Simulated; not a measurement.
All-electron atom: Rf8+ in [Rn] 5f10. Method: non-relativistic Kohn-Sham, TPSS, spin-polarised, spherical densities, point nucleus; open shells are filled with parallel spins first (spin-orbit coupling, left out, can overturn this in heavy ions); meta-GGA in the generalised Kohn-Sham scheme; relativity is left out, which matters for an element this heavy; computed with a radial shooting solver on a logarithmic mesh with Libxc functionals.

Unscreened Slater integrals over Kohn-Sham orbitals (eV). They are taken over the spin-up orbitals.

\begin{tabular}{lr}
integral & value \\ \hline
F0(6p,6p) & 18.011 \\
F2(6p,6p) & 10.008 \\
F0(6p,5f) & 21.171 \\
F2(6p,5f) & 8.2996 \\
G2(6p,5f) & 3.4606 \\
G4(6p,5f) & 2.8895 \\
F0(6p,6s) & 18.590 \\
G1(6p,6s) & 13.027 \\
F0(5f,5f) & 30.364 \\
F2(5f,5f) & 15.603 \\
F4(5f,5f) & 10.427 \\
F6(5f,5f) & 7.7556 \\
F0(5f,6s) & 22.304 \\
G3(5f,6s) & 3.8313 \\
F0(6s,6s) & 19.253 \\
\end{tabular}

Derived for the open shells (J is the average intra-shell exchange parameter used in DFT+U). 5f: F4/F2 = 0.668, F6/F2 = 0.497, J = (286 F2 + 195 F4 + 250 F6)/6435 = 1.311 eV.

Run time: the calculation behind this took 0.24 s on one thread (processor not recorded).
